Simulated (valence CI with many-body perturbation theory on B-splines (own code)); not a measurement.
## Which ion has this spectrum?

A relativistic CI+MBPT calculation for an atom or ion with 7 electrons gives these levels (× 10³ cm⁻¹):

```
  J  Parity      E     g
3/2     odd   0.00  1.29
3/2     odd  28530  1.42
5/2     odd  28703  1.14
1/2     odd  29307  0.59
5/2    even  32402  1.42
1/2    even  33544  1.95
3/2    even  33554  1.15
3/2     odd  57940  1.27
3/2    even  61259  1.58
5/2    even  61610  1.26
1/2    even  62382  1.31
3/2    even  62416  0.98
3/2     odd  66688  1.28
1/2    even  91163  1.89
```

The energies are calculated, and their last digits are not significant.

Task: Which is it?
A. Fr80+
B. Pa84+
C. Ac82+
D. Th83+

Result: D. Th83+, ground level (2s^2 2p1/2^2 2p3/2) J=3/2.

Time and hardware: the run behind this took 2.7 min on one thread of Arm Neoverse V1. The host was shared with other jobs, which can slow a run.
